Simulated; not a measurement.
Q: Method: scalar-relativistic Kohn-Sham, PBEsol, spin-polarised, spherical densities, point nucleus; open shells are filled with parallel spins first (spin-orbit coupling, left out, can overturn this in heavy ions); computed with a radial shooting solver on a logarithmic mesh with Libxc functionals. Each species is in its NIST ground configuration. Rank Bk4+, Md4+, Th4+, Fm4+, Cf4+, No4+, Cm4+, Am4+, U4+, Pa4+, Lr4+, Pu4+, Es4+, Np4+, Ac4+ by mean radius of the outermost orbital (bohr), largest first.

A: Ac4+ 1.87, Th4+ 1.81, Pa4+ 1.77, U4+ 1.73, Np4+ 1.70, Pu4+ 1.67, Am4+ 1.64, Cm4+ 1.62, Bk4+ 1.59, Cf4+ 1.56, Es4+ 1.54, Fm4+ 1.51, Md4+ 1.49, No4+ 1.46, Lr4+ 1.44.

Timing: 30 timed runs behind this took 0.34 to 0.41 s of wall time each (median 0.39 s), on one thread (processor not recorded).
